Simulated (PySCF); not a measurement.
Order these species by their calculated properties.

All species are isolated and taken at one optimised geometry, non-relativistic unless stated; the electronic structure was computed with PySCF and density fitting.

Dipoles, sizes and rotational constants follow the conformer. The torsions of the flexible species, by atom-mapped SMILES:
- `[CH3:1][C:2]#[C:3][C:4]1=[CH:5][C:6](=[O:7])[Si@H:8]1[CH2:9][CH3:10]`: C6–Si8–C9–C10 155°
- `[CH3:1][CH2:2][CH2:3][SiH2:4][C:5]#[C:6][C:7]#[C:8][CH:9]=[O:10]`: C1–C2–C3–Si4 179°, C2–C3–Si4–C5 -58°
- `[CH3:1][C:2](=[S:3])[C:4]1=[CH:5][SiH2:6][O:7][CH:8]=[CH:9][CH2:10]1`: C1–C2–C4–C5 9°
- `[CH3:1][C:2](=[S:3])[C:4]1=[CH:5][SiH2:6][CH:7]=[CH:8][CH2:9][O:10]1`: C1–C2–C4–C5 170°
- `[CH3:1][SiH2:2][PH:3][SiH2:4][C:5]#[C:6][CH2:7][NH2:8]`: C1–Si2–P3–Si4 -169°, Si2–P3–Si4–C5 169°, H–N8–C7–C6 -59°, H–N8–C7–C6 59°
- `[CH:1]#[C:2][CH2:3][NH:4][SiH2:5][PH:6][SiH2:7][CH3:8]`: C2–C3–N4–Si5 81°, C3–N4–Si5–P6 -174°, N4–Si5–P6–Si7 -171°, Si5–P6–Si7–C8 165°
- `[CH3:1][C:2]#[C:3][CH2:4][SiH2:5][NH:6][SiH2:7][PH2:8]`: C3–C4–Si5–N6 48°, C4–Si5–N6–Si7 180°, Si5–N6–Si7–P8 -177°, H–P8–Si7–N6 81°, H–P8–Si7–N6 174°
- `[F:1][C:2]([F:3])([F:4])[SiH2:5][SiH2:6][SiH3:7]`: F1–C2–Si5–Si6 55°, C2–Si5–Si6–Si7 46°
- `[CH2:1]=[C:2]([Cl:3])[SiH:4]([CH3:5])[CH3:6]`: C1–C2–Si4–C5 -123°

The conformers of `P[Si@H]1CC[SiH2]N[SiH2]1` and `Cl[C@@H]1CC[SiH2]C1` aren't listed.

Task: Rank by dipole moment, lowest first (PBE0/pcSseg-1 at GFN2-xTB geometries).
A. `C#CCN[SiH2]P[SiH2]C`
B. `CC#CC1=CC(=O)[Si@H]1CC`
C. `CCC[SiH2]C#CC#CC=O`
D. `CC(=S)C1=C[SiH2]OC=CC1`
E. `CC(=S)C1=C[SiH2]C=CCO1`
F. `C[SiH2]P[SiH2]C#CCN`

Result: A (0.65 D), F (1.21 D), D (2.18 D), E (3.01 D), C (3.80 D), B (4.89 D).

Task: Give the two extremes of that set in atomic units.

Result: `C#CCN[SiH2]P[SiH2]C`: 0.26 au; `CC#CC1=CC(=O)[Si@H]1CC`: 1.93 au.

Task: Rank by HOMO–LUMO gap, lowest first (PBE0/pcSseg-1 at GFN2-xTB geometries).
A. `CC#CC[SiH2]N[SiH2]P`
B. `C#CCN[SiH2]P[SiH2]C`
C. `P[Si@H]1CC[SiH2]N[SiH2]1`
D. `CC#CC1=CC(=O)[Si@H]1CC`
E. `CC(=S)C1=C[SiH2]C=CCO1`
F. `C[SiH2]P[SiH2]C#CCN`
G. `Cl[C@@H]1CC[SiH2]C1`
H. `CCC[SiH2]C#CC#CC=O`

Result: E (3.60 eV), D (4.37 eV), H (5.12 eV), C (6.63 eV), F (6.85 eV), A (7.05 eV), B (7.25 eV), G (9.08 eV).

Task: By how much do the two ends of that ranking differ?

Result: By 5.48 eV, between `Cl[C@@H]1CC[SiH2]C1` and `CC(=S)C1=C[SiH2]C=CCO1`.

Task: Rank by HOMO energy, lowest first (PBE0/pcSseg-1 at GFN2-xTB geometries).
A. `CCC[SiH2]C#CC#CC=O`
B. `P[Si@H]1CC[SiH2]N[SiH2]1`
C. `CC(=S)C1=C[SiH2]C=CCO1`
D. `C1C[C@H](C[SiH2]1)Cl`

Result: D (-8.29 eV), A (-7.84 eV), B (-7.10 eV), C (-6.40 eV).

Task: Give the two extremes of that set in hartree.

Result: `Cl[C@@H]1CC[SiH2]C1`: -0.305 Eh; `CC(=S)C1=C[SiH2]C=CCO1`: -0.235 Eh.

Task: Rank by smallest rotational constant, highest first (GFN2-xTB).
A. `C[SiH2]P[SiH2]C#CCN`
B. `C=C(Cl)[SiH](C)C`
C. `FC(F)([SiH2][SiH2][SiH3])F`
D. `CC(=S)C1=C[SiH2]C=CCO1`
E. `P([SiH2]NCC#C)[SiH2]C`

Result: B (1.423 GHz), C (0.712 GHz), D (0.547 GHz), E (0.385 GHz), A (0.335 GHz).

Timing: 11 timed runs behind this (inputs of 14 to 20 atoms) needed 38 s to 1.7 min of wall time each (median 74 s), on one thread of various Arm Neoverse processors. The hosts were shared with other jobs.
